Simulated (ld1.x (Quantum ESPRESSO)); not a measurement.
## Md (Z = 101): excitation energies, all-electron against TM

* Element: Md
* Generator: ld1.x (Quantum ESPRESSO) 7.5
* Type: norm-conserving Troullier–Martins (Kleinman–Bylander form)
* Functional: PBE
* Relativity: non-relativistic
* Frozen core: [Rn] 5f12
* Valence charge: 3
* Reference configuration: 6d1 7s2 7p0
* Partial waves: 7p (bound, empty): rc 3.10 bohr; 6d (bound): rc 2.50 bohr; 7s (bound): rc 3.45 bohr
* Local potential: the s channel
* Core correction: Bessel-smoothed model core inside 1.45 bohr

Energies are relative to the spin-unpolarised reference configuration 6d1 7s2 7p0; without spin polarisation the order of configurations can differ from experiment. The frozen-core shift is the all-electron ΔE with the core orbitals held at their reference shape minus the fully relaxed ΔE.

```tsv
valence configuration	charge	ΔE all-electron (eV)	error AE − PS (meV)	frozen-core shift (meV)
6d1 7s0 7p0	+2	17.134	-36	+35
6d1 7s1.5 7p0	+0.5	2.427	-0.4	+0.5
6d1 7s0 7p1	+1	8.916	-8.9	+13
6d2 7s0 7p0	+1	5.852	-118	+43
6d1 7s1 7p1	0	2.314	-2.3	+1.9
```

(1) What are ΔE and the potential's error for 6d0 7s2 7p1?

(2) What are ΔE and the potential's error for 6d1 7s1 7p0?

Note: ghost state, extra bound levels that the all-electron valence spectrum of the same l lacks: p at -77.3 eV. A true bound ghost makes a file unfit for plane-wave use.

Results:

(1) ΔE = 2.646 eV all-electron; the error (AE − PS) is -113 meV.

(2) ΔE = 6.048 eV all-electron; the error (AE − PS) is -3.1 meV.

Timing: the run behind this took 4.3 s (wall time) on one thread (processor not recorded).
